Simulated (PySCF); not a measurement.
Isomers of C5H10F2O2.

All values: PBE0/pcSseg-1 (PySCF) at GFN2-xTB geometries, gas phase, one conformer each.

(1) Rank by dipole moment, highest first.
A. `[CH3:1][O:2][C@@H:3]([CH3:4])[CH2:5][O:6][CH:7]([F:8])[F:9]` with C1–O2–C3–C4 170°, O2–C3–C5–O6 -61°, C3–C5–O6–C7 176°, C5–O6–C7–F8 59°
B. `[CH3:1][CH2:2][C@H:3]([OH:4])[CH2:5][O:6][CH:7]([F:8])[F:9]` with C1–C2–C3–O4 -61°, C2–C3–O4–H -61°, C2–C3–C5–O6 62°, C3–C5–O6–C7 174°, C5–O6–C7–F8 -172°
C. `[CH3:1][O:2][C:3]([F:4])([O:5][CH3:6])[C@H:7]([CH3:8])[F:9]` with C1–O2–C3–F4 -70°, O2–C3–O5–C6 175°, O2–C3–C7–C8 41°
D. `[CH3:1][O:2][CH:3]([CH2:4][CH:5]([F:6])[F:7])[O:8][CH3:9]` with C1–O2–C3–C4 85°, O2–C3–C4–C5 -178°, C3–C4–C5–F6 -178°, O2–C3–O8–C9 65°
E. `[CH3:1][O:2][C@@H:3]([CH2:4][F:5])[C@@H:6]([F:7])[O:8][CH3:9]` with C1–O2–C3–C4 78°, O2–C3–C4–F5 -84°, O2–C3–C6–F7 71°, C3–C6–O8–C9 175°
F. `[CH3:1][CH2:2][O:3][C@H:4]([CH3:5])[O:6][CH:7]([F:8])[F:9]` with C1–C2–O3–C4 -88°, C2–O3–C4–C5 -171°, O3–C4–O6–C7 -152°, C4–O6–C7–F8 -85°

(2) Rank by the lowest IAO charge on any atom, lowest value first.
A. `[CH3:1][CH2:2][O:3][CH2:4][C:5]([F:6])([F:7])[O:8][CH3:9]` with C1–C2–O3–C4 -166°, C2–O3–C4–C5 -68°, O3–C4–C5–F6 79°, C4–C5–O8–C9 180°
B. `[CH3:1][O:2][C@@H:3]([CH2:4][F:5])[C@@H:6]([F:7])[O:8][CH3:9]` with C1–O2–C3–C4 78°, O2–C3–C4–F5 -84°, O2–C3–C6–F7 71°, C3–C6–O8–C9 175°
C. `[CH3:1][CH2:2][C@H:3]([OH:4])[CH2:5][O:6][CH:7]([F:8])[F:9]` with C1–C2–C3–O4 -61°, C2–C3–O4–H -61°, C2–C3–C5–O6 62°, C3–C5–O6–C7 174°, C5–O6–C7–F8 -172°
D. `[CH3:1][CH2:2][O:3][CH2:4][O:5][C:6]([CH3:7])([F:8])[F:9]` with C1–C2–O3–C4 174°, C2–O3–C4–O5 69°, O3–C4–O5–C6 -179°, C4–O5–C6–C7 -177°

(3) Rank by HOMO energy, highest first.
A. `[CH3:1][O:2][C@@H:3]([CH2:4][F:5])[C@@H:6]([F:7])[O:8][CH3:9]` with C1–O2–C3–C4 78°, O2–C3–C4–F5 -84°, O2–C3–C6–F7 71°, C3–C6–O8–C9 175°
B. `[CH3:1][O:2][CH:3]([CH2:4][CH:5]([F:6])[F:7])[O:8][CH3:9]` with C1–O2–C3–C4 85°, O2–C3–C4–C5 -178°, C3–C4–C5–F6 -178°, O2–C3–O8–C9 65°
C. `[CH3:1][CH2:2][O:3][C@H:4]([CH3:5])[O:6][CH:7]([F:8])[F:9]` with C1–C2–O3–C4 -88°, C2–O3–C4–C5 -171°, O3–C4–O6–C7 -152°, C4–O6–C7–F8 -85°
D. `[CH3:1][CH2:2][O:3][CH2:4][O:5][C:6]([CH3:7])([F:8])[F:9]` with C1–C2–O3–C4 174°, C2–O3–C4–O5 69°, O3–C4–O5–C6 -179°, C4–O5–C6–C7 -177°

Results:

(1) F (3.04 D), D (2.65 D), E (1.81 D), B (1.66 D), A (1.42 D), C (1.15 D).

(2) C (-0.548 e), D (-0.452 e), A (-0.423 e), B (-0.395 e).

(3) A (-7.54 eV), B (-7.79 eV), D (-8.18 eV), C (-8.31 eV).

All values together:

| SMILES | μ (D) | HOMO (eV) | LUMO (eV) | lowest IAO charge (e) | highest IAO charge (e) | lowest Hirshfeld charge (e) | highest Hirshfeld charge (e) |
| --- | --- | --- | --- | --- | --- | --- | --- |
| CCOCC(F)(F)OC | 1.57 | -7.65 | 1.63 | -0.423 (C) | +0.690 (C) | -0.139 (O) | +0.236 (C) |
| CCOC(F)(F)COC | 1.30 | -7.66 | 1.59 | -0.434 (C) | +0.686 (C) | -0.143 (O) | +0.237 (C) |
| CCO[C@H](C)OC(F)F | 3.04 | -8.31 | 1.21 | -0.438 (C) | +0.607 (C) | -0.132 (C) | +0.201 (C) |
| CO[C@@H](C)COC(F)F | 1.42 | -7.58 | 1.35 | -0.427 (C) | +0.595 (C) | -0.138 (O) | +0.205 (C) |
| CCOCOC(C)(F)F | 1.66 | -8.18 | 1.63 | -0.452 (C) | +0.717 (C) | -0.140 (O) | +0.244 (C) |
| CC[C@H](O)COC(F)F | 1.66 | -8.08 | 1.31 | -0.548 (O) | +0.615 (C) | -0.219 (O) | +0.202 (C) |
| COC(CC(F)F)OC | 2.65 | -7.79 | 1.37 | -0.400 (O) | +0.450 (C) | -0.141 (O) | +0.146 (C) |
| CO[C@@H](CF)[C@@H](F)OC | 1.81 | -7.54 | 1.56 | -0.395 (O) | +0.351 (C) | -0.142 (O) | +0.122 (C) |
| COCO[C@@H](C)C(F)F | 2.37 | -8.08 | 1.48 | -0.428 (C) | +0.434 (C) | -0.144 (O) | +0.141 (C) |
| CO[C@@H](F)[C@H](CF)OC | 1.95 | -7.59 | 1.62 | -0.395 (O) | +0.350 (C) | -0.143 (O) | +0.124 (C) |
| COC(F)(OC)[C@H](C)F | 1.15 | -8.29 | 1.64 | -0.437 (C) | +0.613 (C) | -0.141 (F) | +0.216 (C) |

Conformers: `[CH3:1][CH2:2][O:3][CH2:4][C:5]([F:6])([F:7])[O:8][CH3:9]` with C1–C2–O3–C4 -166°, C2–O3–C4–C5 -68°, O3–C4–C5–F6 79°, C4–C5–O8–C9 180°; `[CH3:1][CH2:2][O:3][C:4]([F:5])([F:6])[CH2:7][O:8][CH3:9]` with C1–C2–O3–C4 -90°, C2–O3–C4–F5 -56°, O3–C4–C7–O8 40°, C4–C7–O8–C9 65°; `[CH3:1][CH2:2][O:3][C@H:4]([CH3:5])[O:6][CH:7]([F:8])[F:9]` with C1–C2–O3–C4 -88°, C2–O3–C4–C5 -171°, O3–C4–O6–C7 -152°, C4–O6–C7–F8 -85°; `[CH3:1][O:2][C@@H:3]([CH3:4])[CH2:5][O:6][CH:7]([F:8])[F:9]` with C1–O2–C3–C4 170°, O2–C3–C5–O6 -61°, C3–C5–O6–C7 176°, C5–O6–C7–F8 59°; `[CH3:1][CH2:2][O:3][CH2:4][O:5][C:6]([CH3:7])([F:8])[F:9]` with C1–C2–O3–C4 174°, C2–O3–C4–O5 69°, O3–C4–O5–C6 -179°, C4–O5–C6–C7 -177°; `[CH3:1][CH2:2][C@H:3]([OH:4])[CH2:5][O:6][CH:7]([F:8])[F:9]` with C1–C2–C3–O4 -61°, C2–C3–O4–H -61°, C2–C3–C5–O6 62°, C3–C5–O6–C7 174°, C5–O6–C7–F8 -172°; `[CH3:1][O:2][CH:3]([CH2:4][CH:5]([F:6])[F:7])[O:8][CH3:9]` with C1–O2–C3–C4 85°, O2–C3–C4–C5 -178°, C3–C4–C5–F6 -178°, O2–C3–O8–C9 65°; `[CH3:1][O:2][C@@H:3]([CH2:4][F:5])[C@@H:6]([F:7])[O:8][CH3:9]` with C1–O2–C3–C4 78°, O2–C3–C4–F5 -84°, O2–C3–C6–F7 71°, C3–C6–O8–C9 175°; `[CH3:1][O:2][CH2:3][O:4][C@@H:5]([CH3:6])[CH:7]([F:8])[F:9]` with C1–O2–C3–O4 -68°, O2–C3–O4–C5 -64°, C3–O4–C5–C6 145°, O4–C5–C7–F8 -175°; `[CH3:1][O:2][C@@H:3]([F:4])[C@H:5]([CH2:6][F:7])[O:8][CH3:9]` with C1–O2–C3–F4 66°, O2–C3–C5–C6 -79°, C3–C5–C6–F7 157°, C3–C5–O8–C9 -168°; `[CH3:1][O:2][C:3]([F:4])([O:5][CH3:6])[C@H:7]([CH3:8])[F:9]` with C1–O2–C3–F4 -70°, O2–C3–O5–C6 175°, O2–C3–C7–C8 41°.

Run times: 11 timed runs behind this (PBE0/pcSseg-1 NMR shielding; inputs of 19 atoms) needed 41 to 76 s of wall time each (median 63 s), on one thread of Arm Neoverse N1 (where recorded). Some hosts were shared with other jobs, which can slow a run.
